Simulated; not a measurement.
Consider the ligand exchange at the Si–C bond: `NCC[SiH2]N` + `OBF` → `N[SiH2]OBF` + `CCN`.

Program: an electronic-structure code. Geometries: PBE0-D4/def2-TZVP. ΔE: electronic, gas phase. CCSD(T)/CBS is the MP2 limit (def2-TZVPP, def2-QZVPP) plus CCSD(T) − MP2 in def2-TZVPP, frozen cores. This one scheme is used for every species. Functionals use def2-TZVPP. B3LYP here is the variant with VWN-RPA as its local correlation; programs differ in this. One conformer a species, not always the lowest.

`NCC[SiH2]N`:

```xyz
15

N     1.082   -1.453    1.804
C     0.480   -0.326    1.104
C    -0.278   -0.791   -0.127
Si   -1.193    0.573   -1.035
N    -0.236    1.854   -1.668
H     1.613   -1.135    2.606
H     1.731   -1.934    1.193
H    -0.215    0.160    1.797
H     1.211    0.443    0.805
H     0.412   -1.273   -0.832
H    -1.005   -1.560    0.163
H    -2.160    1.194   -0.087
H    -1.918   -0.047   -2.178
H     0.126    2.576   -1.069
H     0.350    1.719   -2.475
```

`OBF`:

Cartesian coordinates in Å:
```
O -0.526 0.168 -0.838
B -0.063 -0.054 0.404
F 1.243 -0.198 0.618
H 0.168 0.205 -1.505
H -0.821 -0.122 1.321
```

`N[SiH2]OBF`:

Cartesian coordinates in Å:
```
N 0.997 0.924 1.544
Si 0.324 0.676 0.005
O -0.428 -0.807 -0.136
B -1.087 -1.442 -1.112
F -1.250 -0.862 -2.302
H 0.422 1.149 2.339
H 1.852 0.472 1.821
H 1.420 0.709 -0.988
H -0.706 1.715 -0.221
H -1.544 -2.534 -0.950
```

`CCN`:

Cartesian coordinates in Å:
```
C -0.842 0.362 -0.557
C -0.037 -0.124 0.639
N 1.349 -0.469 0.369
H -1.872 0.602 -0.277
H -0.878 -0.401 -1.340
H -0.395 1.262 -0.989
H -0.522 -1.003 1.075
H -0.045 0.641 1.422
H 1.843 0.330 -0.010
H 1.399 -1.199 -0.332
```

CCSD(T)/CBS gives -114.7 kJ/mol.

(1) Another level gave -114.4 kJ/mol. Which?
A. HF/def2-TZVPP
B. B3LYP/def2-TZVPP
C. PBE/def2-TZVPP
D. ωB97X-V/def2-TZVPP

Largest T1 diagnostic among the species: 0.013.

## Answers

(1) D. ωB97X-V -114.4, HF/def2-TZVPP -137.4, B3LYP -121.8, PBE -105.2 kJ/mol.

The D4 term adds +4.4 kJ/mol with B3LYP and +2.7 kJ/mol with PBE0; it sums over pairs of atoms, weighted by their polarisabilities, and B3LYP, whose exchange is more repulsive, gets the larger term. In def2-TZVPP, CCSD(T) changes the Hartree–Fock value by +22.7 kJ/mol (the triples alone add +2.9 kJ/mol) and MP2 changes it by +22.7 kJ/mol.

CCSD(T)/CBS has its own doubt, a few kJ/mol and more with outer-core shells, so smaller differences from it don't rank the levels.

Wall-clock times of runs on species here (5 to 15 atoms): PBE0-D4/def2-TZVPP single point (4 runs), 1.2 to 4 s each on 2 to 4 threads; wB97X-V/def2-TZVPP single point (4 runs), 3.1 to 11 s each on 2 to 4 threads; MP2/def2-QZVPP single point (3 runs), 8.5 to 42 s each on 2 to 4 threads; PBE0-D4/def2-TZVP vibrational analysis (2 runs), 33 to 47 s each on 2 threads; CCSD(T)/def2-QZVPP single point, 80 s on 2 threads; CCSD(T)/def2-TZVPP single point (4 runs), 9.5 s to 18 min each on 2 to 4 threads. They ran on Arm Neoverse N1 or Arm Neoverse V1 (where recorded). Some hosts were shared, so the times are rough. The program was a development build.
